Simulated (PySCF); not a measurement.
## Frontier orbitals and the lowest excitations

Species: (H2In-mu-NHMe)2, C2H12In2N2.
Cartesian coordinates in Å at the PBE0-D3(BJ)/def2-SVP level; atoms count from 1:
```xyz
18
C2H12In2N2 angstrom
In     1.1237    1.0871    0.7577
H      1.0083    2.0305    2.2031
H      2.4110    0.9435   -0.3865
N     -0.7837    1.3267   -0.3849
C     -0.6630    1.6233   -1.8105
In    -1.5902   -0.6853    0.1589
H     -1.5682   -1.6574   -1.2706
H     -2.8214   -0.4856    1.3572
N      0.3681   -0.9686    1.2000
C      1.1954   -2.0890    0.7563
H     -1.3486    2.0506    0.0601
H     -0.1618    2.5888   -2.0010
H     -1.6417    1.6507   -2.3211
H     -0.0623    0.8447   -2.3050
H      0.2026   -1.0566    2.2033
H      1.3854   -2.0085   -0.3250
H      0.7108   -3.0661    0.9285
H      2.1793   -2.1120    1.2572
```

The calculation used PySCF 2.14.0, density-fitted response routines, TDDFT PBE0/def2-SVPD, vertical, gas phase, core orbitals frozen in the response, def2 core potentials past Kr. Spin–orbit coupling is left out.

Kohn–Sham orbitals with the atoms that hold most of them (Löwdin shares over 4%, at most four atoms; ? is withheld):

| orbital | ε (eV) | atoms |
| --- | --- | --- |
| HOMO-3 | -7.98 | In1 22%, In6 17%, H3 16%, H2 15% |
| HOMO-2 | -7.94 | In6 22%, H7 18%, In1 18%, H3 14% |
| HOMO-1 | -7.63 | ? |
| HOMO | ? | ? |
| LUMO | -0.53 | In1 25%, In6 25%, N4 5%, N9 5% |
| LUMO+1 | 0.10 | In1 28%, In6 28%, H11 5%, H15 5% |
| LUMO+2 | 0.46 | In6 24%, In1 24%, H8 7%, H2 7% |

Problem. Which atoms hold the HOMO, and with what shares?

Solution. N4 (bonded to C, 2 In and H) 22%; N9 (bonded to C, 2 In and H) 22%; In1 (bonded to 2 N and 2 H) 10%; In6 (bonded to 2 N and 2 H) 10%. By element: nitrogen 45%, indium 21%.

Problem. Give the leading atoms of the HOMO-1.

Solution. N4 (bonded to C, 2 In and H) 27%; N9 (bonded to C, 2 In and H) 27%; C5 (bonded to N and 3 H) 8%; C10 (bonded to N and 3 H) 8%. By element: nitrogen 53%, carbon 16%.

Problem. What is the HOMO energy, and the HOMO–LUMO gap?

Solution. ε(HOMO) = -7.14 eV; the gap is 6.61 eV (0.2429 hartree).

Problem. How does S1 compare with the orbital gap of 6.61 eV?

Solution. S1 is at 5.41 eV (f = 0.0000), 1.20 eV below the gap, made of HOMO→LUMO (97%). 

Problem. One configuration dominates each of S1, S2, S3, S4 and S6. Which, and how do the shares of the two leading atoms of either orbital change from the occupied to the empty one?

Solution. 
- S1 (5.41 eV, f 0.0000), HOMO→LUMO (97%): N4 22% → 5%, N9 22% → 5%, In1 10% → 25%, In6 10% → 25%
- S2 (6.01 eV, f 0.089), HOMO-1→LUMO (89%): N4 27% → 5%, N9 27% → 5%, In1 at most 8% → 25%, In6 at most 8% → 25%
- S3 (6.23 eV, f 0.0043), HOMO→LUMO+1 (87%): N4 22% → at most 6%, N9 22% → at most 6%, In1 10% → 28%, In6 10% → 28%
- S4 (6.32 eV, f 0.0000), HOMO-2→LUMO (95%): In6 22% → 25%, H7 18% → at most 6%, In1 18% → 25%
- S6 (6.62 eV, f 0.0000), HOMO-1→LUMO+1 (87%): N4 27% → at most 6%, N9 27% → at most 6%, In1 at most 8% → 28%, In6 at most 8% → 28%

One conformer stands for the species.

Timing: the TDDFT PBE0/def2-SVPD run behind this (18 atoms in its input) took 78 s (wall time) on one thread of Arm Neoverse V1, with a peak memory of 1.1 GiB. The host was shared with other jobs.
